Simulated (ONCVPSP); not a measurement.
**Building the ONCV potential for astatine (PBEsol, scalar-relativistic).**

Input for ONCVPSP 4.0.1:

```
# ATOM AND REFERENCE CONFIGURATION
# atsym  z   nc   nv     iexc    psfile
  At 85.00   12    3  -116133      upf
#
#   n    l    f
    1    0    2.00
    2    0    2.00
    2    1    6.00
    3    0    2.00
    3    1    6.00
    3    2   10.00
    4    0    2.00
    4    1    6.00
    4    2   10.00
    4    3   14.00
    5    0    2.00
    5    1    6.00
    5    2   10.00
    6    0    1.50
    6    1    5.50
#
# PSEUDOPOTENTIAL AND OPTIMIZATION
# lmax
    2
#
#   l,   rc,      ep,       ncon, nbas, qcut
    0    1.75    0.00    4    9    3.40
    1    2.00    0.00    4    7    3.30
    2    1.15    0.00    3    6    8.00
#
# LOCAL POTENTIAL
# lloc, lpopt,  rc(5),   dvloc0
    2    5    1.15    0.00
#
# VANDERBILT-KLEINMAN-BYLANDER PROJECTORs
# l, nproj, debl
    0    2    2.20
    1    2    2.00
    2    0    2.80
#
# MODEL CORE CHARGE
# icmod, fcfact, rcfact
    2    0.45    0.90
#
# LOG DERIVATIVE ANALYSIS
# epsh1, epsh2, depsh
   -3.00    5.00    0.02
#
# OUTPUT GRID
# rlmax, drl
    6.00    0.01
#
# TEST CONFIGURATIONS
# ncnf
    4
# nvcnf
#   n    l    f
    3
    5    2   10.00
    6    0    2.00
    6    1    5.00
#
    3
    5    2   10.00
    6    0    2.00
    6    1    4.00
#
    3
    5    2   10.00
    6    0    2.00
    6    1    3.00
#
    3
    5    2   10.00
    6    0    2.00
    6    1    2.00
#
```

Command:

```bash
oncvpsp.x < At.dat > At.out
```

Output (shortened: citation, most of the input echo, consistency checks and plot data are left out):

```
ONCVPSP  (Optimized Norm-Conservinng Vanderbilt PSeudopotential)
scalar-relativistic version 4.0.1

#   n    l    f        energy (Ha)
    1    0    2.00    -3.5247543E+03
    2    0    2.00    -6.3903239E+02
    2    1    6.00    -5.4337305E+02
    3    0    2.00    -1.5593312E+02
    3    1    6.00    -1.2880617E+02
    3    2   10.00    -1.0244412E+02
    4    0    2.00    -3.6736617E+01
    4    1    6.00    -2.7855577E+01
    4    2   10.00    -1.7983397E+01
    4    3   14.00    -7.1805219E+00
    5    0    2.00    -6.8858843E+00
    5    1    6.00    -4.3223782E+00
    5    2   10.00    -1.4839028E+00
    6    0    1.50    -7.3188124E-01
    6    1    5.50    -2.5753231E-01

Reference configufation results
  iterations    24
  all-electron total energy (Ha)   -2.28617559D+04

Begin loop to  construct optimized pseudo wave functions
and semi-local pseudopoentials for all angular momenta

   Wellstate for l =  0  n =  8
     eigenvalue =   1.4681
     asymptotic potential =   1.9681
     half-point radius =  4.4348

Calculating optimized projector #   1

 for l=   0

    Fraction of norm inside rc  0.410977
    Optimizing pswf for qcut=   3.40 a_B^-1,  ecut=   5.76 Ha
    Residual kinetic energy error=  1.16D-02 Ha

    Energy error per electron        Cutoff
         Ha          eV             Ha
         0.01000     0.27211        5.97
         0.00100     0.02721       30.69
         0.00010     0.00272       72.57
         0.00001     0.00027       82.59

Calculating optimized projector #   2

 for l=   0

    Fraction of norm inside rc  0.084918
    Optimizing pswf for qcut=   3.40 a_B^-1,  ecut=   5.76 Ha
    Residual kinetic energy error=  1.96D-02 Ha

    Energy error per electron        Cutoff
         Ha          eV             Ha
         0.01000     0.27211        6.72
         0.00100     0.02721       26.26
         0.00010     0.00272       93.35
         0.00001     0.00027      108.87

   Wellstate for l =  1  n =  8
     eigenvalue =   1.7425
     asymptotic potential =   2.2425
     half-point radius =  4.5819

Calculating optimized projector #   1

 for l=   1

    Fraction of norm inside rc  0.279631
    Optimizing pswf for qcut=   3.29 a_B^-1,  ecut=   5.42 Ha
    Residual kinetic energy error=  4.85D-03 Ha

    Energy error per electron        Cutoff
         Ha          eV             Ha
         0.01000     0.27211        4.15
         0.00100     0.02721       11.82
         0.00010     0.00272       28.24
         0.00001     0.00027       33.90

Calculating optimized projector #   2

 for l=   1

    Fraction of norm inside rc  0.112775
    Optimizing pswf for qcut=   3.29 a_B^-1,  ecut=   5.42 Ha
    Residual kinetic energy error=  2.30D-02 Ha

    Energy error per electron        Cutoff
         Ha          eV             Ha
         0.01000     0.27211        7.14
         0.00100     0.02721       41.70
         0.00010     0.00272       51.21
         0.00001     0.00027       67.28

Calculating optimized projector #   1

 for l=   2

    Fraction of norm inside rc  0.580957
    Optimizing pswf for qcut=   8.00 a_B^-1,  ecut=  31.97 Ha
    Residual kinetic energy error=  2.01D-04 Ha

    Energy error per electron        Cutoff
         Ha          eV             Ha
         0.01000     0.27211       23.71
         0.00100     0.02721       28.82
         0.00010     0.00272       35.73
         0.00001     0.00027      102.82

Construct Vanderbilt / Kleinmman-Bylander projectors

B matrix Hermiticity error, ll=   0
   1   2   -2.1616E-04

  Orthonormal projector coefficients  1.1156E+01  1.8564E+00

B matrix Hermiticity error, ll=   1
   1   2   -1.4691E-04

  Orthonormal projector coefficients  8.5512E+00  1.5372E+00

Model core correction analysis
  based on d2Exc/dn_idn_j

d2excae - all-electron derivatives

   -2.148302D-02   -8.771331D-03   -3.762526D-03
   -8.771074D-03   -2.163046D-02   -1.608280D-02
   -3.762475D-03   -1.608280D-02   -1.842481D-02

d2excps - pseudofunction derivatives with no core correction

   -3.408860D-02   -1.139480D-02   -4.727999D-03
   -1.139462D-02   -2.231867D-02   -1.656058D-02
   -4.728010D-03   -1.656065D-02   -1.855635D-02

rms 2nd derivative error    4.415606E-03

amplitude prefactor, scale prefactor
    5.6942    1.3346

d2excps - pseudofunction derivatives with core correction

   -2.261339D-02   -1.003048D-02   -4.342218D-03
   -1.003021D-02   -2.210828D-02   -1.656317D-02
   -4.342191D-03   -1.656320D-02   -1.859973D-02

rms 2nd derivative error    8.056182E-04

Pseudoatom total energy  -95.932431

Diagnostic tests using Vanderbilt-Kleinman-Bylander pseudopotentials
  1 or more projectors used as specified by nproj input data

   l    rcore       rmatch      e in        delta e   norm test  slope test

   0   1.7518481   1.8050380  -0.7318812  -0.0000041   1.0001099   1.0001585
   0   1.7518481   1.8050380   1.4681188   0.0000029   1.0003230   1.0003230

   1   2.0102497   2.0712853  -0.2575323   0.0000003   1.0000300   1.0000007
   1   2.0102497   2.0712853   1.7424677   0.0000101   0.9994400   0.9994400

   2   1.1524917   1.1874838  -1.4839028  -0.0000017   1.0000038   1.0000562

 Testing for bound ghosts
   n   l    E NL Schr. Eq   E Basis Diag.   E Cutoff

       0                       -1.845871    113.12  WARNING - GHOST(-)
   1   0       -0.731885       -0.730600    113.12

   2   1       -0.257532       -0.251910     54.54

 Testing for highly-localized positive-energy ghosts
       l    <radius>/rc     E Basis Diag.   E Cutoff

       1        0.310634        1.580280     54.54  WARNING - GHOST(+)

Test configuration 0

   n   l     f        eae           eps        diff
   1   0  2.0000-3524.75431920
   2   0  2.0000 -639.03239182
   2   1  6.0000 -543.37305120
   3   0  2.0000 -155.93311918
   3   1  6.0000 -128.80617439
   3   2 10.0000 -102.44412045
   4   0  2.0000  -36.73661684
   4   1  6.0000  -27.85557712
   4   2 10.0000  -17.98339674
   4   3 14.0000   -7.18052190
   5   0  2.0000   -6.88588431
   5   1  6.0000   -4.32237816
   5   2 10.0000   -1.48390281   -1.48390452   -1.72D-06
   6   0  1.5000   -0.73188124   -0.73188530   -4.06D-06
   6   1  5.5000   -0.25753231   -0.25753204    2.68D-07

    Total energies and differences
      AE_ref= -2.28617559D+04  AE_tst= -2.28617559D+04  dif=  0.00D+00
      PS_ref= -9.59324310D+01  PS_tst= -9.59324310D+01  dif=  5.68D-14
      PSP excitation error= -5.68D-14

Test configuration 1

   n   l     f        eae           eps        diff
   1   0  2.0000-3524.72213535
   2   0  2.0000 -639.00074439
   2   1  6.0000 -543.34148394
   3   0  2.0000 -155.90119761
   3   1  6.0000 -128.77426620
   3   2 10.0000 -102.41224829
   4   0  2.0000  -36.70466288
   4   1  6.0000  -27.82366219
   4   2 10.0000  -17.95153008
   4   3 14.0000   -7.14867247
   5   0  2.0000   -6.85459609
   5   1  6.0000   -4.29153009
   5   2 10.0000   -1.45522405   -1.45437800    8.46D-04
   6   0  2.0000   -0.71423408   -0.71408630    1.48D-04
   6   1  5.0000   -0.24596091   -0.24602320   -6.23D-05

    Total energies and differences
      AE_ref= -2.28617559D+04  AE_tst= -2.28619915D+04  dif= -2.36D-01
      PS_ref= -9.59324310D+01  PS_tst= -9.61680421D+01  dif= -2.36D-01
      PSP excitation error= -1.02D-05

Test configuration 2

   n   l     f        eae           eps        diff
   1   0  2.0000-3525.05645504
   2   0  2.0000 -639.33403153
   2   1  6.0000 -543.67485545
   3   0  2.0000 -156.23406634
   3   1  6.0000 -129.10714042
   3   2 10.0000 -102.74510559
   4   0  2.0000  -37.03721858
   4   1  6.0000  -28.15617840
   4   2 10.0000  -18.28399340
   4   3 14.0000   -7.48107845
   5   0  2.0000   -7.18604563
   5   1  6.0000   -4.62269898
   5   2 10.0000   -1.78494002   -1.78262144    2.32D-03
   6   0  2.0000   -1.02701380   -1.02671835    2.95D-04
   6   1  4.0000   -0.53331150   -0.53338667   -7.52D-05

    Total energies and differences
      AE_ref= -2.28617559D+04  AE_tst= -2.28616049D+04  dif=  1.51D-01
      PS_ref= -9.59324310D+01  PS_tst= -9.57811875D+01  dif=  1.51D-01
      PSP excitation error= -2.70D-04

Test configuration 3

   n   l     f        eae           eps        diff
   1   0  2.0000-3525.43579402
   2   0  2.0000 -639.71147259
   2   1  6.0000 -544.05244467
   3   0  2.0000 -156.61069991
   3   1  6.0000 -129.48378170
   3   2 10.0000 -103.12172521
   4   0  2.0000  -37.41321518
   4   1  6.0000  -28.53209197
   4   2 10.0000  -18.65980205
   4   3 14.0000   -7.85677438
   5   0  2.0000   -7.55980907
   5   1  6.0000   -4.99584070
   5   2 10.0000   -2.15533351   -2.15066786    4.67D-03
   6   0  2.0000   -1.37216931   -1.37161744    5.52D-04
   6   1  3.0000   -0.85022248   -0.85027296   -5.05D-05

    Total energies and differences
      AE_ref= -2.28617559D+04  AE_tst= -2.28609156D+04  dif=  8.40D-01
      PS_ref= -9.59324310D+01  PS_tst= -9.50914835D+01  dif=  8.41D-01
      PSP excitation error= -6.85D-04

Test configuration 4

   n   l     f        eae           eps        diff
   1   0  2.0000-3525.85280069
   2   0  2.0000 -640.12562685
   2   1  6.0000 -544.46681696
   3   0  2.0000 -157.02360211
   3   1  6.0000 -129.89669355
   3   2 10.0000 -103.53461309
   4   0  2.0000  -37.82510325
   4   1  6.0000  -28.94384619
   4   2 10.0000  -19.07139203
   4   3 14.0000   -8.26818877
   5   0  2.0000   -7.96817017
   5   1  6.0000   -5.40317430
   5   2 10.0000   -2.55847250   -2.55054563    7.93D-03
   6   0  2.0000   -1.74204261   -1.74108438    9.58D-04
   6   1  2.0000   -1.18981852   -1.18976838    5.01D-05

    Total energies and differences
      AE_ref= -2.28617559D+04  AE_tst= -2.28598978D+04  dif=  1.86D+00
      PS_ref= -9.59324310D+01  PS_tst= -9.40731248D+01  dif=  1.86D+00
      PSP excitation error= -1.21D-03
```

Note: ghosts flagged at negative energy: s at -50.2 eV; GHOST(+) flagged for p at 43.0 eV. A true bound ghost makes a file unfit for plane-wave use.

The run took about 4.7 s on one core of a shared server CPU.
